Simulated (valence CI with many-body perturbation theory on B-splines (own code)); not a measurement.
# Which ion has this spectrum?

A relativistic CI+MBPT calculation for an atom or ion with 66 electrons gives these levels (eV):

```
J  Parity       E     g
2    even    0.00  1.34
0    even    6.98      
2     odd  144.65  1.05
0     odd  146.72      
1     odd  147.49  1.11
3     odd  147.78  1.09
1    even  167.84  1.50
2    even  171.11  1.16
4     odd  175.07  1.25
2     odd  178.36  1.24
3     odd  186.27  1.21
1     odd  189.13  1.06
2     odd  266.46  1.49
1     odd  276.07  1.18
```

The energies are calculated, and their last digits are not significant.

Problem. Which is it?
A. Db39+
B. Sg40+
C. Bh41+
D. No36+

Solution. A. Db39+, ground level (5s^2 5p1/2^2 5p3/2^2) J=2.

Time and hardware: the calculation behind this took 7.1 min (wall time) on one thread of Intel Xeon at 2.3 GHz. The host was shared with other jobs.
